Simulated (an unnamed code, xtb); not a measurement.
## C2H7LiO2Si: which of two structures lies lower

We compare X, a singlet given by its coordinates, with Y, a singlet given by its coordinates. Both are isolated molecules in the gas phase, relaxed with BLYP-D3(BJ)/def2-SVP.

X (Å):

```xyz
13

C     0.1611    0.1660   -0.6929
C    -0.4635    2.0413    1.6852
Li   -3.5436    1.1652   -0.4428
O    -2.5556    0.1650    0.6047
O    -2.0010    2.1795   -0.8375
Si   -1.2200    1.0173    0.2835
H     0.9336    0.8846   -1.0404
H    -0.2485   -0.3623   -1.5775
H     0.6718   -0.5874   -0.0575
H     0.0202    1.3748    2.4296
H     0.3128    2.7462    1.3182
H    -1.2442    2.6249    2.2138
H    -1.4992    2.8942   -1.2655
```

Close contacts (Å): C1–Si6 1.89, C2–Si6 1.89, Li3–O4 1.75, Li3–O5 1.89, Li3–Si6 2.44, O4–Si6 1.62, O5–Si6 1.79, C1–H7 1.11, C1–H8 1.11, C1–H9 1.11, C2–H10 1.11, C2–H11 1.11, C2–H12 1.11, O5–H13 0.97.

Y (Å):

```yaml
atoms:
  - { symbol: C, position_ang: [0.3242, 0.4493, -1.2446] }
  - { symbol: C, position_ang: [-0.8893, 0.1889, 1.5820] }
  - { symbol: Li, position_ang: [0.3582, 4.3127, 0.8091] }
  - { symbol: O, position_ang: [0.2387, 2.7168, 0.6130] }
  - { symbol: O, position_ang: [1.9656, 0.7259, 1.1716] }
  - { symbol: Si, position_ang: [0.4214, 1.0959, 0.5425] }
  - { symbol: H, position_ang: [1.0923, 0.9371, -1.8802] }
  - { symbol: H, position_ang: [-0.6695, 0.6632, -1.6917] }
  - { symbol: H, position_ang: [0.4846, -0.6487, -1.3045] }
  - { symbol: H, position_ang: [-0.7489, -0.9133, 1.5680] }
  - { symbol: H, position_ang: [-0.8482, 0.5202, 2.6406] }
  - { symbol: H, position_ang: [-1.9121, 0.3969, 1.2027] }
  - { symbol: H, position_ang: [2.1700, -0.2266, 1.1740] }
```

Close contacts (Å): C1–Si6 1.90, C2–Si6 1.90, Li3–O4 1.61, O4–Si6 1.63, O5–Si6 1.71, C1–H7 1.11, C1–H8 1.11, C1–H9 1.11, C2–H10 1.11, C2–H11 1.11, C2–H12 1.11, O5–H13 0.97.

Problem. Estimate E(Y) − E(X) at the level CCSD(T)/def2-SVP + ΔMP2/def2-TZVPP.

Solution. Calculated at CCSD(T)/def2-SVP + ΔMP2/def2-TZVPP: E(Y) − E(X) = +5.4 kcal/mol, so structure X lies lower.

The same difference at several levels:

```
                             level              geometry  E(Y) − E(X) (kcal/mol)  departure from the last row (kcal/mol)  job, with rough time for the two
              BLYP-D3(BJ)/def2-SVP  BLYP-D3(BJ)/def2-SVP                      +7.6                                    +2.2             optimisation, 2.6 min
                       HF/def2-SVP  BLYP-D3(BJ)/def2-SVP                      +4.5                                    −0.8           part of the CCSD(T) run
                      MP2/def2-SVP  BLYP-D3(BJ)/def2-SVP                      +6.6                                    +1.2           part of the CCSD(T) run
                  CCSD(T)/def2-SVP  BLYP-D3(BJ)/def2-SVP                      +6.6                                    +1.3                      single point
CCSD(T)/def2-SVP + ΔMP2/def2-TZVPP  BLYP-D3(BJ)/def2-SVP                      +5.4                                                     single point, 2.5 min
```

The levels shown agree on the order. The largest departure from CCSD(T)/def2-SVP + ΔMP2/def2-TZVPP is that of BLYP-D3(BJ)/def2-SVP, 2.2 kcal/mol. Levels run at GFN2-xTB geometries aren't shown. The last row adds to CCSD(T) the change of the MP2 difference between the two basis sets, here −1.3 kcal/mol.

With harmonic frequencies from BLYP-D3(BJ)/def2-SVP (ideal gas, rigid rotor, one conformer each, 298.15 K, 1 atm): the zero-point term adds −0.4 kcal/mol; ΔH is +5.4 and ΔG +3.9 kcal/mol.

The correlated steps freeze 9 core orbitals; the last core shell of Li is correlated, in a basis made for valence electrons. Programs: unnamed code; the last row on 2 threads of AMD EPYC (Zen 3) on a shared host.

Timing: 14 timed runs behind this (inputs of 13 atoms), on 2 threads of AMD EPYC (Zen 3). The machines were shared, and the unnamed code was a development build.
